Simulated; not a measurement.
C$_{4}$H$_{5}$, doublet (typed; the unrestricted solution is spin-contaminated), at a GFN2-xTB geometry. Base run: CCSD(T)/STO-3G.

Here is a job for the program.
Input:
```yaml
crystal:
  periodic: [false, false, false]
  atoms:
    - {symbol: C, position_ang: [-0.00321860, -0.72310986, 0.74098122]}
    - {symbol: C, position_ang: [-0.14926074, 0.65486258, 0.76135888]}
    - {symbol: C, position_ang: [0.14871370, -0.77776372, -0.63542029]}
    - {symbol: C, position_ang: [0.00323715, 0.72727827, -0.74525266]}
    - {symbol: H, position_ang: [-0.00656200, -1.47425761, 1.51069329]}
    - {symbol: H, position_ang: [-0.30703081, 1.39951873, 1.51456422]}
    - {symbol: H, position_ang: [0.30636277, -1.54960601, -1.36076760]}
    - {symbol: H, position_ang: [0.88393419, 1.26012121, -1.10389175]}
    - {symbol: H, position_ang: [-0.87353323, 1.07662001, -1.29060109]}
basis:
  gaussian:
    orbitals: STO-3G
magnetization: {spin_polarized: true, initial_magnetization: 1}
correlation: {method: ccsd_t}
```

The base run was repeated with changes; each row names its change, and settings that it needs were set with it.

```json
[
 {"change": "base", "ΔE vs base (kcal/mol)": "0.000", "MP2 correlation (Eh)": "-0.17469", "CC correlation without the perturbative part (Eh)": "-0.24591", "basis functions": "25"},
 {"change": "fitting = cc-pVTZ-JKFIT (mean field), cc-pVTZ-RIFIT (correlation)", "ΔE vs base (kcal/mol)": "0.012", "MP2 correlation (Eh)": "-0.17468", "CC correlation without the perturbative part (Eh)": "-0.24589", "basis functions": "25"},
 {"change": "electrons = all", "ΔE vs base (kcal/mol)": "-1.01", "MP2 correlation (Eh)": "-0.17644", "CC correlation without the perturbative part (Eh)": "-0.24749", "basis functions": "25"},
 {"change": "electrons = outside_noble_gas", "ΔE vs base (kcal/mol)": "0.000", "MP2 correlation (Eh)": "-0.17469", "CC correlation without the perturbative part (Eh)": "-0.24591", "basis functions": "25"},
 {"change": "method = bccd_t", "ΔE vs base (kcal/mol)": "-0.053", "MP2 correlation (Eh)": "-0.17469", "CC correlation without the perturbative part (Eh)": "-0.24574", "basis functions": "25"},
 {"change": "method = mp2", "ΔE vs base (kcal/mol)": "46.56", "MP2 correlation (Eh)": "-0.17469", "CC correlation without the perturbative part (Eh)": "-", "basis functions": "25"},
 {"change": "method = ccsd", "ΔE vs base (kcal/mol)": "1.87", "MP2 correlation (Eh)": "-0.17469", "CC correlation without the perturbative part (Eh)": "-0.24591", "basis functions": "25"},
 {"change": "diis_vectors = 4", "ΔE vs base (kcal/mol)": "0.000", "MP2 correlation (Eh)": "-0.17469", "CC correlation without the perturbative part (Eh)": "-0.24591", "basis functions": "25"},
 {"change": "method = rpa", "ΔE vs base (kcal/mol)": "13.70", "MP2 correlation (Eh)": "-", "CC correlation without the perturbative part (Eh)": "-", "basis functions": "25"},
 {"change": "accuracy = high", "ΔE vs base (kcal/mol)": "-0.008", "MP2 correlation (Eh)": "-0.17469", "CC correlation without the perturbative part (Eh)": "-0.24591", "basis functions": "25"}
]
```
